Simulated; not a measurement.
**Two structures, one formula**

Two relaxed structures of CH3BOS, singlet (PBE0-D4/def2-TZVP; forces vanish, vibrations not checked).

A:

```
7
angstrom
S -0.6720 0.6469 -1.3400
C -0.0054 0.3609 0.2665
B 0.7902 -0.8696 0.5872
O 1.5110 0.1818 0.1887
H -1.9322 0.8873 -0.9529
H -1.0963 -0.3751 -2.2006
H 0.9985 -1.9890 0.9167
```

B:

```tsv
atom	x (Å)	y (Å)	z (Å)
S1	-0.8375	0.3871	-1.4624
C2	-0.3146	0.0335	0.1756
B3	0.8527	-0.8912	0.4609
O4	1.1010	0.4057	0.5556
H5	-1.2242	1.6614	-1.2683
H6	-1.0102	0.3185	0.9580
H7	1.4328	-1.9151	0.5806
```

Program: an electronic-structure code. Basis: def2-TZVPP. Cores are frozen in the correlated methods. B3LYP uses VWN-RPA correlation.

Q: Which structure is lower at CCSD(T), and by how much? (To be estimated.)

A: The calculation gives: B, by 3.120 eV (electronic energy, against the other). By their contacts, A is CH₃BOS ([SH2][C]1[BH][O]1) and B is CH₃BOS ([SH][CH]1[BH][O]1).

All methods give the same order:

```
   method  E(B) − E(A) (eV)
   PBE-D4            -2.812
r2SCAN-D4            -2.920
  PBE0-D4            -3.036
 B3LYP-D4            -3.004
  wB97M-V            -3.143
       HF            -3.485
      MP2            -3.173
     CCSD            -3.220
  CCSD(T)            -3.120
```

No T1 diagnostic of these runs exceeds 0.021.

Labels in which every atom is bracketed show which atoms are joined, not bond orders.

For scale, one of the runs: CCSD(T)/def2-TZVPP, 177 basis functions, launched by `dft run in.yaml --threads 2 --pin off --events-out ev --progress --plain --max-ram 4352MiB`. The run took 19 s on 2 CPU threads of an Intel Xeon 6975P-C (shared host), with 1.8 GiB of host memory at its peak.
